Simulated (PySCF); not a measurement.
Members of one series of related molecules.

All values: PBE0/pcSseg-1 (PySCF) at GFN2-xTB geometries, gas phase, one conformer each.

Problem. Rank by the highest IAO charge on any atom, highest value first.
A. `C1(=C(N(C)C)[SiH2]C1)C[SiH3]`
B. `CC(=O)NC1=C(C[SiH3])C[SiH2]1`
C. `[SiH3]CC1=C(C[SiH3])[SiH2]C1`
D. `O=C(O)C1=C(C[SiH3])C[SiH2]1`
E. `O=S(=O)(O)C1=C(C[SiH3])C[SiH2]1`

Solution. E (+2.164 e), B (+0.784 e), D (+0.758 e), C (+0.729 e), A (+0.708 e).

Problem. Rank by HOMO–LUMO gap, lowest first.
A. `C1(C[SiH3])C[SiH2]C=1`
B. `CC(=S)C1=C(C[SiH3])C[SiH2]1`
C. `CN(C)C1=C(C[SiH3])C[SiH2]1`
D. `N#CCC1=C(C[SiH3])C[SiH2]1`
E. `CC(=O)NC1=C(C[SiH3])C[SiH2]1`
F. `O=C(O)C1=C(C[SiH3])C[SiH2]1`

Solution. B (3.79 eV), C (5.71 eV), E (5.91 eV), F (6.07 eV), D (6.81 eV), A (7.04 eV).

Problem. Rank by the lowest Hirshfeld charge on any atom, highest value first.
A. `NCC1=C(C[SiH3])C[SiH2]1`
B. `CN(C)C1=C(C[SiH3])C[SiH2]1`
C. `O=C(O)C1=C(C[SiH3])C[SiH2]1`
D. `O=S(=O)(O)C1=C(C[SiH3])C[SiH2]1`

Solution. B (-0.170 e), A (-0.240 e), C (-0.274 e), D (-0.319 e).

All values together:

```csv
SMILES,change,formula,μ (D),HOMO (eV),LUMO (eV),lowest IAO charge (e),highest IAO charge (e),lowest Hirshfeld charge (e),highest Hirshfeld charge (e)
[SiH3]CC1=C[SiH2]C1,parent,C4H10Si2,0.69,-7.04,0.00,-0.543 (C),+0.746 (Si),-0.169 (C),+0.334 (Si)
O=S(=O)(O)C1=C(C[SiH3])C[SiH2]1,H on C replaced by SO3H,C4H10O3SSi2,3.99,-7.71,-1.31,-0.869 (O),+2.164 (S),-0.319 (O),+0.557 (S)
N#CCC1=C(C[SiH3])C[SiH2]1,H on C replaced by CH2CN,C6H11NSi2,3.57,-7.25,-0.43,-0.549 (C),+0.741 (Si),-0.236 (N),+0.339 (Si)
N#CC1=C(C[SiH3])C[SiH2]1,H on C replaced by CN,C5H9NSi2,4.89,-7.39,-1.34,-0.545 (C),+0.778 (Si),-0.239 (N),+0.366 (Si)
NCC1=C(C[SiH3])C[SiH2]1,H on C replaced by CH2NH2,C5H13NSi2,1.64,-6.57,0.08,-0.573 (N),+0.738 (Si),-0.240 (N),+0.329 (Si)
[SiH3]CC1=C(C2CC2)[SiH2]C1,H on C replaced by cPr,C7H14Si2,0.62,-6.35,0.19,-0.543 (C),+0.720 (Si),-0.169 (C),+0.329 (Si)
CN(C)C1=C(C[SiH3])C[SiH2]1,H on C replaced by NMe2,C6H15NSi2,0.78,-5.47,0.24,-0.541 (C),+0.708 (Si),-0.170 (C),+0.322 (Si)
O=C(O)C1=C(C[SiH3])C[SiH2]1,H on C replaced by COOH,C5H10O2Si2,1.55,-7.36,-1.29,-0.544 (C),+0.758 (Si),-0.274 (O),+0.341 (Si)
CC(=S)C1=C(C[SiH3])C[SiH2]1,H on C replaced by C(S)CH3,C6H12SSi2,4.38,-6.12,-2.32,-0.546 (C),+0.748 (Si),-0.169 (C),+0.334 (Si)
CC(=O)NC1=C(C[SiH3])C[SiH2]1,H on C replaced by NHCOCH3,C6H13NOSi2,3.79,-6.12,-0.21,-0.546 (C),+0.784 (Si),-0.241 (O),+0.317 (Si)
CCCC1=C(C[SiH3])C[SiH2]1,H on C replaced by nPr,C7H16Si2,0.59,-6.68,0.17,-0.543 (C),+0.717 (Si),-0.169 (C),+0.328 (Si)
[SiH3]CC1=C(C[SiH3])[SiH2]C1,H on C replaced by CH2SiH3,C5H14Si3,0.87,-6.58,0.06,-0.542 (C),+0.729 (Si),-0.169 (C),+0.329 (Si)
```

Conformers: `[SiH3:1][CH2:2][C:3]1=[CH:4][SiH2:5][CH2:6]1` with Si1–C2–C3–C4 -100°; `[O:1]=[S:2](=[O:3])([OH:4])[C:5]1=[C:6]([CH2:7][SiH3:8])[CH2:9][SiH2:10]1` with O1–S2–O4–H -124°, O1–S2–C5–C6 -40°, C5–C6–C7–Si8 72°; `[N:1]#[C:2][CH2:3][C:4]1=[C:5]([CH2:6][SiH3:7])[CH2:8][SiH2:9]1` with C2–C3–C4–C5 60°, C4–C5–C6–Si7 90°; `[N:1]#[C:2][C:3]1=[C:4]([CH2:5][SiH3:6])[CH2:7][SiH2:8]1` with C3–C4–C5–Si6 91°; `[NH2:1][CH2:2][C:3]1=[C:4]([CH2:5][SiH3:6])[CH2:7][SiH2:8]1` with H–N1–C2–C3 180° and 61°, N1–C2–C3–C4 -147°, C3–C4–C5–Si6 87°; `[SiH3:1][CH2:2][C:3]1=[C:4]([CH:5]2[CH2:6][CH2:7]2)[SiH2:8][CH2:9]1` with Si1–C2–C3–C4 -90°, C3–C4–C5–C6 -148°; `[CH3:1][N:2]([CH3:3])[C:4]1=[C:5]([CH2:6][SiH3:7])[CH2:8][SiH2:9]1` with C4–C5–C6–Si7 -105°; `[O:1]=[C:2]([OH:3])[C:4]1=[C:5]([CH2:6][SiH3:7])[CH2:8][SiH2:9]1` with O1–C2–O3–H 0°, O1–C2–C4–C5 6°, C4–C5–C6–Si7 -86°; `[CH3:1][C:2](=[S:3])[C:4]1=[C:5]([CH2:6][SiH3:7])[CH2:8][SiH2:9]1` with C1–C2–C4–C5 0°, C4–C5–C6–Si7 91°; `[CH3:1][C:2](=[O:3])[NH:4][C:5]1=[C:6]([CH2:7][SiH3:8])[CH2:9][SiH2:10]1` with C1–C2–N4–C5 180°, C2–N4–C5–C6 179°, C5–C6–C7–Si8 92°; `[CH3:1][CH2:2][CH2:3][C:4]1=[C:5]([CH2:6][SiH3:7])[CH2:8][SiH2:9]1` with C1–C2–C3–C4 65°, C2–C3–C4–C5 -130°, C4–C5–C6–Si7 -91°; `[SiH3:1][CH2:2][C:3]1=[C:4]([CH2:5][SiH3:6])[SiH2:7][CH2:8]1` with Si1–C2–C3–C4 -101°, C3–C4–C5–Si6 103°.

Problem. Give the shifts from the parent, `[SiH3]CC1=C[SiH2]C1`.

Solution. 
| SMILES | change in μ (D) | change in HOMO (eV) | change in LUMO (eV) |
| --- | --- | --- | --- |
| O=S(=O)(O)C1=C(C[SiH3])C[SiH2]1 | +3.30 | -0.67 | -1.31 |
| N#CCC1=C(C[SiH3])C[SiH2]1 | +2.88 | -0.21 | -0.43 |
| N#CC1=C(C[SiH3])C[SiH2]1 | +4.20 | -0.35 | -1.34 |
| NCC1=C(C[SiH3])C[SiH2]1 | +0.95 | +0.47 | +0.08 |
| [SiH3]CC1=C(C2CC2)[SiH2]C1 | -0.07 | +0.69 | +0.19 |
| CN(C)C1=C(C[SiH3])C[SiH2]1 | +0.09 | +1.57 | +0.24 |
| O=C(O)C1=C(C[SiH3])C[SiH2]1 | +0.86 | -0.32 | -1.29 |
| CC(=S)C1=C(C[SiH3])C[SiH2]1 | +3.69 | +0.92 | -2.32 |
| CC(=O)NC1=C(C[SiH3])C[SiH2]1 | +3.10 | +0.92 | -0.21 |
| CCCC1=C(C[SiH3])C[SiH2]1 | -0.10 | +0.36 | +0.17 |
| [SiH3]CC1=C(C[SiH3])[SiH2]C1 | +0.18 | +0.46 | +0.06 |

Timing: 12 timed runs behind this (PBE0/pcSseg-1 NMR shielding; inputs of 16 to 25 atoms) took 79 s to 3.8 min of wall time each (median 2.9 min), on one thread of Intel Xeon at 2.5 GHz. The hosts were shared, so the times are rough.
